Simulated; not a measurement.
Two structures of C₂H₈AlNO, singlet, reached by relaxing down either side of one saddle point (PBE0-D4/def2-TZVP). Energies are electronic, without zero-point energy. Computed with an electronic-structure code (basis: def2-TZVPP and def2-QZVPP); correlated methods freeze the cores. Extrapolation: Hartree–Fock as exp(−7.88 √X), correlation as X^−2.97. First:

Al1  (0.792, 0.384, 1.408)
N2  (-0.001, 0.132, -0.157)
C3  (-0.743, -1.042, -0.538)
C4  (0.037, 1.122, -1.206)
O5  (0.745, -0.777, 2.642)
H6  (0.307, -1.624, 2.606)
H7  (1.569, 1.726, 1.673)
H8  (-0.756, -1.777, 0.270)
H9  (-0.307, -1.531, -1.422)
H10  (-1.788, -0.803, -0.785)
H11  (0.606, 2.000, -0.889)
H12  (0.510, 0.730, -2.118)
H13  (-0.972, 1.461, -1.483)
(Å)

Second:

Al1  (1.306, 0.041, 1.477)
N2  (-0.259, 0.005, 0.193)
C3  (-0.386, -1.235, -0.579)
C4  (-0.400, 1.203, -0.639)
O5  (0.619, 0.060, 2.936)
H6  (-0.957, 0.018, 0.938)
H7  (2.592, 0.036, 0.546)
H8  (-0.361, -2.089, 0.099)
H9  (0.451, -1.313, -1.275)
H10  (-1.321, -1.257, -1.146)
H11  (-0.386, 2.090, -0.004)
H12  (0.436, 1.256, -1.339)
H13  (-1.335, 1.186, -1.207)
(Å)

Problem. Which bonds change from the first to the second?

Solution. C₂H₈AlNO ([CH3][N]([CH3])[AlH][OH]) → AlHO ([O][AlH]) + C₂H₇N (CNC) (still joined by a long Al–N bond); bonds formed: N2–H6; bonds broken: O5–H6; bonds weakened to dative contacts: Al1–N2.

Problem. Give the saddle point's structure and its height above each. (To be estimated.)

Solution. By the calculation: 2.177 eV above the first and 0.387 eV above the second (CCSD(T) at an estimated basis limit (MP2 extrapolated from triple and quadruple zeta, plus CCSD(T) − MP2 in triple zeta)).
Al1  (1.348, 0.041, 1.404)
N2  (-0.075, 0.001, 0.084)
C3  (-0.401, -1.228, -0.621)
C4  (-0.415, 1.192, -0.677)
O5  (0.127, 0.059, 2.511)
H6  (-0.464, 0.025, 1.238)
H7  (2.890, 0.045, 1.093)
H8  (-0.241, -2.087, 0.036)
H9  (0.216, -1.356, -1.517)
H10  (-1.452, -1.232, -0.929)
H11  (-0.266, 2.082, -0.061)
H12  (0.200, 1.286, -1.578)
H13  (-1.467, 1.170, -0.984)
(Å)

The T1 diagnostic stays at or below 0.020.

Labels in which every atom is bracketed show which atoms are joined, not bond orders.

For scale, one of the runs: CCSD(T)/def2-TZVPP, 278 basis functions, launched by `dft run in.yaml --threads 8 --pin off --events-out ev --progress --plain --max-ram 19148MiB`. The run took 76 s on 8 CPU threads of a Oxide Virtual Turin-like (shared host), with 7.9 GiB of host memory at its peak.
